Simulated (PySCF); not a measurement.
C₂H₅ (SMILES [CH2]C), doublet, at a GFN2-xTB geometry.

PySCF was given this input:
```python
from pyscf import gto, scf, mp

mol = gto.Mole()
mol.atom = '''
    C     0.776639   -0.108025   -0.026089
    C    -0.679178    0.098557    0.005015
    H     1.445869    0.690591    0.226322
    H     1.184905   -1.087008   -0.181906
    H    -1.085918   -0.072996    1.012042
    H    -0.938840    1.121188   -0.267949
    H    -1.190783   -0.594965   -0.662065
'''
mol.basis = 'cc-pvdz'
mol.charge = 0
mol.spin = 1
mol.verbose = 3
mol.build()

mf = scf.UHF(mol)
mf.kernel()

pt = mp.MP2(mf, frozen=2)
pt.kernel()
print('E(MP2) = %.10f' % pt.e_tot)
```

**Question.** What is the computed nuclear repulsion energy (PySCF with MP2/cc-pVDZ)?

**Answer.** 37.2771 Eh

**Question.** What is the computed total energy (MP2/cc-pVDZ)?

**Answer.** -78.8708 Eh

**Question.** Predict the SCF-reference Mulliken (on the basis functions themselves) charges in atom order from MP2/cc-pVDZ.

**Answer.** C1 -0.14, C2 -0.06, H3 0.04, H4 0.04, H5 0.04, H6 0.04, H7 0.04

**Question.** Estimate the MP2 correlation energy that MP2/cc-pVDZ returns for this input.

**Answer.** -0.2675 Eh

These values belong to the state on which the SCF converged, which isn't shown to be the lowest.
